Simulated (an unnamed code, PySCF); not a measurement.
Molecule: PbCl₂, charge 0, multiplicity 3. This triplet is an excited state, here at a geometry with an acute Cl–Pb–Cl angle; the ground state is a closed-shell singlet, and the values below are not its electron affinity. 
Structure (B3LYP-D3(BJ)/def2-TZVP (unnamed code) minimum search):
SMILES: [Cl][Pb][Cl]
```xyz
3

Pb    -0.0087     0.0105     0.6883
Cl     0.8830     1.0019    -1.6648
Cl    -0.8410    -1.0525    -1.6552
```
Charge 0, spin multiplicity 3.

Wanted: vertical electron affinity (to the doublet state of charge -1; a negative value means that the extra electron is unbound and the number depends on the basis; each state is the SCF solution reached for its spin), in eV. Cores are frozen in MP2, double hybrids, RPA and coupled cluster. Open shells: UHF or UKS. Spin-orbit coupling is left out. The frozen core is the preceding noble-gas configuration, with the filled d and f shells of earlier blocks. Past Kr the def2 sets carry scalar-relativistic core potentials. Only the aug- sets hold the full diffuse shells that anions need, so the other rows hang on the basis. CBS marks a two-point X^-3 extrapolation of the correlation energy; Hartree-Fock from the larger set. The bracket is a focal-point correction in the basis named.

```
level                                                          program  vertical electron affinity (eV)
-------------------------------------------------------------  -------  -------------------------------
HF/def2-SVPD                                                   unnamed                             2.63
HF/def2-TZVPPD                                                 unnamed                             2.56
SVWN5/def2-TZVPD                                               unnamed                                ?
PBE/def2-TZVPD                                                 unnamed                             3.10
B3LYP/def2-TZVPD                                               unnamed                                ?
BHLYP/def2-TZVPD                                               unnamed                             3.19
M06-2X/def2-TZVPD                                                PySCF                                ?
MP2/def2-TZVPPD                                                unnamed                             3.45
RI-MP2/def2-QZVPPD                                             unnamed                             3.54
SCS-MP2/def2-SVPD                                              unnamed                                ?
CCSD/def2-SVPD                                                 unnamed                             3.21
CCSD(T)/def2-SVPD                                              unnamed                             3.23
CCSD(T)/def2-TZVPPD                                            unnamed                             3.32
RI-MP2/CBS(def2-TZVPPD,def2-QZVPPD)+[CCSD(T)-MP2]/def2-TZVPPD  unnamed                             3.48
```

Problem. Complete the blanks.

Solution. 
- SVWN5/def2-TZVPD, vertical electron affinity (eV): 3.33
- B3LYP/def2-TZVPD, vertical electron affinity (eV): 3.22
- M06-2X/def2-TZVPD, vertical electron affinity (eV): 3.28
- SCS-MP2/def2-SVPD, vertical electron affinity (eV): 3.31
